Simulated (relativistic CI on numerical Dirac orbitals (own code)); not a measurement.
Computed by Dirac-Coulomb-Breit CI, orbitals from a KLI potential per configuration, model QED (radiative potential, 1s self-energy scaled to tabulated hydrogen-like ionisation energies), unscaled Slater integrals (own radial code, finite nucleus).

The strongest absorption lines from the ground level of an ion, among the configurations computed and to levels below about 312 eV (vacuum wavelength in nm, gf): 4.8688 (13), 4.9238 (3.8), 4.9698 (0.82), 4.9878 (2.7), 5.3452 (0.71), 6.0624 (1), 6.0681 (1.3), 6.1856 (1.3).

Question: Which ion is it?
A. Sg35+
B. Mc44+
C. Mt38+
D. Mt36+

Answer: C. Mt38+ has 71 electrons and the ground level 5s2 5p6 5d3 2D_3/2; the strongest line goes to 5s2 5p6 5d2 5f 2F°_5/2. The pattern of lines fixes the number of electrons, and along that sequence the line energies rise steadily with the charge (about as its square where n changes within one kind of shell, about linearly where n is kept but much faster in heavy ions where fine structure, which grows about as Z⁴, sets the gap, and irregularly where shells cross), which fixes Z. Configurations outside the model, such as inner-shell arrays, can give stronger lines. At this charge energies of transitions that change n are usually good to better than 1 %, and those within a shell (Δn = 0) to a few per cent. Terms inside the open d or f shell come out 10 to 20 % too wide with unscaled integrals.

LS names give the leading component of a level, which can be under half, so a name can repeat, a term be missing and a line seem to break the LS rules.

The calculation behind this took 3.6 s on one thread of Intel Xeon Platinum 8375C (Ice Lake). The host was shared with other jobs, which can slow a run.
